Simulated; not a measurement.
Reactions of B2H6OSi (`OBB[SiH3]`).

Gas-phase electronic energies from the program, PBE0-D4/def2-TZVP geometries. CBS: MP2 limit from def2 TZ/QZ plus the TZ coupled-cluster correction, frozen cores. This one scheme is used for every species. def2 core potentials past Kr. For Cd, Ga outer-core shells are correlated without core-valence functions, which leaves a few kJ/mol of doubt a bond. Scalar relativity is left out up to krypton. Each species was taken in one conformer, which may not be the lowest.

Question: Order these by ΔE at CCSD(T)/CBS, lowest first. (Estimate.)
A. `OBB[SiH3]` + `C[CH2][Cd][F]` → `CCBB[SiH3]` + `[OH][Cd][F]`
B. `OBB[SiH3]` + `[OH][Ga]([OH])[SH]` → `BBO` + `[OH][Ga]([SH])[O][SiH3]`
C. `OBB[SiH3]` + `C[SiH3]` → `C[SiH2]B[SiH3]` + `BO`
D. `OBB[SiH3]` + `COBF` → `OBOBF` + `CB[SiH3]`
E. `OBB[SiH3]` + `OCS` → `OCS[SiH3]` + `BBO`
F. `OBB[SiH3]` + `O[SiH2]S` → `OBBS` + `O[SiH2][SiH3]`
G. `OBB[SiH3]` + `C1NCS1` → `[SiH3]N1CSC1` + `BBO`
H. `OBB[SiH3]` + `BOC(C)C` → `BOC(C)[SiH3]` + `CBBO`

Answer: D (-54.4 kcal/mol), B (-25.7 kcal/mol), E (-16.5 kcal/mol), G (-12.4 kcal/mol), F (-7.7 kcal/mol), H (-2.9 kcal/mol), C (+0.3 kcal/mol), A (+25.7 kcal/mol).

Largest T1 diagnostic: 0.017, for `[OH][Cd][F]`.

Wall-clock times of runs on species here (4 to 15 atoms): PBE0-D4/def2-TZVP relaxation (23 runs), 2.9 s to 2.3 min each; PBE0-D4/def2-TZVP vibrational analysis (18 runs), 13 s to 3 min each. They ran on 2 to 4 threads of various AMD EPYC, Arm Neoverse and Intel Xeon processors (where recorded). Some hosts were shared with other jobs. The program was a development build.
